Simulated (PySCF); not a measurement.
Computed with PBE-D3(BJ)/def2-TZVP run with PySCF. All species are isolated molecules in the gas phase. 

Reference species (SMILES): `[C](=O)(C)[GeH3]` (neutral, multiplicity 1).

The dipole moment is 2.32 D.

Changed species: `CC([N+]#[C-])=O` (whole molecule; the reference has whole molecule).

Question: What does the change do to the dipole moment?

Answer: the dipole moment increases by 1.08 D, to 3.40 D.
